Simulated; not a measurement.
The same groups moved round the core (quinoline silyl+boryl). Gas-phase values, no solvent. One relaxed conformer stands for each flexible species; it need not be the lowest. Strings in code marks are SMILES.

Quantity: electronic energy of isomers of C9H10BNSi relative to `Bc1cc([SiH3])c2ncccc2c1`, in kJ/mol. The restricted reference of `Bc1c([SiH3])ccc2cccnc12`, `Bc1cc([SiH3])c2ncccc2c1`, `Bc1cc([SiH3])cc2ncccc12`, `Bc1cc([SiH3])nc2ccccc12`, `Bc1cc2ncccc2cc1[SiH3]` and `Bc1ccc([SiH3])c2ncccc12` is unstable towards unrestricted orbitals.

A: `Bc1cc([SiH3])nc2ccccc12`
B: `Bc1cc2ncccc2cc1[SiH3]`
C: `Bc1ccc([SiH3])c2ncccc12`
D: `Bc1cc([SiH3])cc2ncccc12`
E: `Bc1c([SiH3])ccc2cccnc12`

Q: Put the candidates in order of electronic energy of isomers of C9H10BNSi relative to `Bc1cc([SiH3])c2ncccc2c1`, lowest first, for frozen-core CCSD(T)/cc-pVDZ // PBE-D3(BJ)/def2-SVP.

A: C (2.81 kJ/mol), D (15.29 kJ/mol), B (17.42 kJ/mol), E (27.76 kJ/mol), A (29.90 kJ/mol)
